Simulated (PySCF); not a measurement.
VOF₃, SMILES [F][V]([F])([F])=[O], multiplicity 1. Atoms are numbered in the order given.

```xyz
5

V      0.0000     0.0000    -0.0387
O      0.0000     0.0000    -1.5841
F     -1.4034     0.8102     0.5023
F      1.4034     0.8102     0.5023
F      0.0000    -1.6205     0.5023
```

Geometry optimised at B3LYP-D3(BJ)/def2-SVP. The spin state was assumed, not searched.

The numbers are results of PBE/def2-TZVP (PySCF), not measurements.

ESP charges are fitted to the potential on shells at 1.4 to 2.0 van der Waals radii. Atomic charges (e):

```csv
atom,Löwdin,ESP fit,Mulliken,meta-Löwdin,IAO
V1,0.42,1.11,1.45,___,1.52
O2,-0.09,-0.33,-0.37,___,-0.35
F3,-0.11,-0.26,-0.36,___,-0.39
F4,-0.11,-0.26,-0.36,___,-0.39
F5,-0.11,-0.26,-0.36,___,-0.39
```

Question: Fill in the missing entries. (The exact figures need the calculation; the answer reports its results.)

Answer: 
- V1, meta-Löwdin: 1.45
- O2, meta-Löwdin: -0.32
- F3, meta-Löwdin: -0.38
- F4, meta-Löwdin: -0.38
- F5, meta-Löwdin: -0.38
